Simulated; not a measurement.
System: Zn2, net charge 0, singlet state. 
Geometry from a B3LYP-D3(BJ)/def2-TZVP optimisation:
```
Zn
Zn 1 3.4198
```

Total electronic energies in hartree. Valence correlation only, unless marked. No spin-orbit coupling. The frozen core is the preceding noble-gas configuration, with the filled d and f shells of earlier blocks. Non-relativistic. CBS marks a two-point X^-3 extrapolation of the correlation energy; Hartree-Fock from the larger set.

```tsv
level	program	energy (Eh)
BLYP-D4/def2-TZVPD	unnamed code + dftd4	-3558.98999
revPBE-D3(BJ)/def2-TZVPD	unnamed code + dftd3	-3558.56519
PBE0/def2-QZVPP	unnamed code	-3558.37383
BHLYP-D4/def2-TZVPD	unnamed code + dftd4	-3558.71659
HSE06-D4/def2-TZVPD	unnamed code + dftd4	-3558.28929
B2GP-PLYP-D4/def2-TZVPD	unnamed code + dftd4	-3557.93906
RI-MP2/def2-TZVPPD	unnamed code	-3556.59214
CCSD/def2-SVPD	unnamed code	-3555.67873
CCSD(T)/CBS(def2-TZVPPD,def2-QZVPPD)	unnamed code	-3556.7446
```

Totals of different functionals don't rank their quality; only differences between species are comparable.
